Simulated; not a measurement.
**Energy profile**

The step: CH₆GeOS ([CH3][O][GeH2][SH]) → GeH₄S ([SH2][GeH2]) + CH₂O ([CH2][O]); bonds formed: S2–H5; bonds broken: Ge1–O3, C4–H5 (atoms numbered as in the saddle structure below).

```tsv
atom	x (Å)	y (Å)	z (Å)
Ge1	-1.2332	-1.1701	0.1290
S2	1.0536	-1.0658	0.4655
O3	-0.9111	0.9829	-1.0038
C4	0.2510	1.4287	-0.8936
H5	1.0580	0.2533	-0.2484
H6	-1.6712	-0.8182	1.5890
H7	-1.1951	-2.7469	0.1701
H8	1.2054	-0.3927	1.6188
H9	0.5107	2.1099	-0.0655
H10	0.9319	1.4191	-1.7610
```

Electronic energies by CCSD(T) at an estimated basis limit (MP2 extrapolated from triple and quadruple zeta, plus CCSD(T) − MP2 in triple zeta), on PBE0-D4/def2-TZVP structures; CH6GeOS, closed shell; no counterpoise correction. Computed with an electronic-structure code (basis: def2-TZVPP and def2-QZVPP); correlated methods freeze the cores. Filled d shells of the heavier atoms are correlated. The def2 sets are not built for correlating such inner shells, so the correlated values are less sure here. Extrapolation: Hartree–Fock as exp(−7.88 √X), correlation as X^−2.97.

Q: Give the profile in kcal/mol, counted from the start structure. (An estimate is asked for; the value comes from the calculation.)

A: Computed:
```tsv
point	kcal/mol
start structure	0.00
saddle	89.80
end structure	62.44
separated: GeH4S (linked as [SH2][GeH2]; Ge1, S2, H5, H6, H7, H8; singlet) + CH2O (linked as [CH2][O]; O3, C4, H9, H10; singlet)	69.09
```

The T1 diagnostic stays at or below 0.018. The restricted Hartree–Fock reference is unstable towards an unrestricted one at one or more of these structures.

For scale, one of the runs: CCSD(T)/def2-TZVPP, 236 basis functions, launched by `dft run in.yaml --threads 8 --pin off --events-out ev --progress --plain --max-ram 19148MiB`. Time: 42 s of wall clock on 8 CPU threads of an Intel Xeon Platinum 8375C; the host was shared. Peak host memory: 4.4 GiB.
